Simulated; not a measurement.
Reactions of CH6AlGa, SMILES `[AlH2][CH2][GaH2]`.

Computed with an electronic-structure code on PBE0-D4/def2-TZVP structures; ΔE is electronic, products minus reactants. CCSD(T)/CBS adds triple-zeta CCSD(T) − MP2 to the extrapolated MP2 energy (def2 sets, frozen cores). This one scheme is used for every species. Functionals use def2-TZVPP. Elements past krypton have def2 core potentials. For Ga, Sb, Se outer-core shells are correlated without core-valence functions, which leaves a few kJ/mol of doubt a bond. Scalar relativity is left out up to krypton. One conformer a species, not always the lowest. Close contacts that the SMILES don't draw, and that count in the energies: Al···F 2.03 Å in `N[SiH](F)[CH2][AlH2]`.

| reaction | CCSD(T)/CBS(def2) (eV) |
| --- | --- |
| `[AlH2][CH2][GaH2]` + H₂Se → `[GaH2][SeH]` + `[CH3][AlH2]` | -1.05 |
| `[AlH2][CH2][GaH2]` + `N=CO` → `O/C=N/[CH2][AlH2]` + `[GaH3]` | 1.08 |
| `[AlH2][CH2][GaH2]` + `[AlH2][SiH2]O[SiH3]` → `[AlH2][O][SiH2][AlH2]` + `[SiH3][CH2][GaH2]` | ? |
| `[AlH2][CH2][GaH2]` + `C=C(N)[SiH2][SiH3]` → `C=[C](N)[AlH2]` + `[SiH3][SiH2][CH2][GaH2]` | 0.04 |
| `[AlH2][CH2][GaH2]` + `F[SiH2]N[SiH3]` → `F[SiH2][N]([SiH3])[GaH2]` + `[CH3][AlH2]` | -0.52 |
| `[AlH2][CH2][GaH2]` + `CB(Cl)CF` → `FC[B](Cl)[GaH2]` + `C[CH2][AlH2]` | 1.02 |
| `[AlH2][CH2][GaH2]` + `OC1=NC[SiH2]1` → `OC1=NC[SiH]1[AlH2]` + `[CH3][GaH2]` | ? |
| `[AlH2][CH2][GaH2]` + `C[SiH]([SiH3])[SbH2]` → `C[SiH]([AlH2])[SbH2]` + `[SiH3][CH2][GaH2]` | ? |
| `[AlH2][CH2][GaH2]` + `C[Se]B[SiH3]` → `C[Se][BH][AlH2]` + `[SiH3][CH2][GaH2]` | 0.25 |
| `[AlH2][CH2][GaH2]` + `N[SiH](F)[O][SbH2]` → `[GaH2][O][SbH2]` + `N[SiH](F)[CH2][AlH2]` | 0.27 |

Question: Fill in the missing values. (An estimate is asked.)

Answer: The calculation gave: `[AlH2][CH2][GaH2]` + `[AlH2][SiH2]O[SiH3]` → `[AlH2][O][SiH2][AlH2]` + `[SiH3][CH2][GaH2]`: -0.47 eV; `[AlH2][CH2][GaH2]` + `OC1=NC[SiH2]1` → `OC1=NC[SiH]1[AlH2]` + `[CH3][GaH2]`: +0.20 eV; `[AlH2][CH2][GaH2]` + `C[SiH]([SiH3])[SbH2]` → `C[SiH]([AlH2])[SbH2]` + `[SiH3][CH2][GaH2]`: -0.01 eV.

Largest T1 diagnostic: 0.016, for `[GaH2][O][SbH2]`.

Wall times of runs on species here (3 to 14 atoms): PBE0-D4/def2-TZVPP single point (28 runs), 0.56 to 13 s each on 2 to 4 threads, plus one NVIDIA H100 GPU for one of the runs; PBE0-D4/def2-TZVP vibrational analysis (20 runs), 4.5 s to 5.2 min each on 2 to 4 threads, plus one NVIDIA H100 GPU for one of the runs. They ran on various AMD EPYC, Arm Neoverse and Intel Xeon processors (where recorded). Some hosts and some GPUs were shared, and the program was a development build.
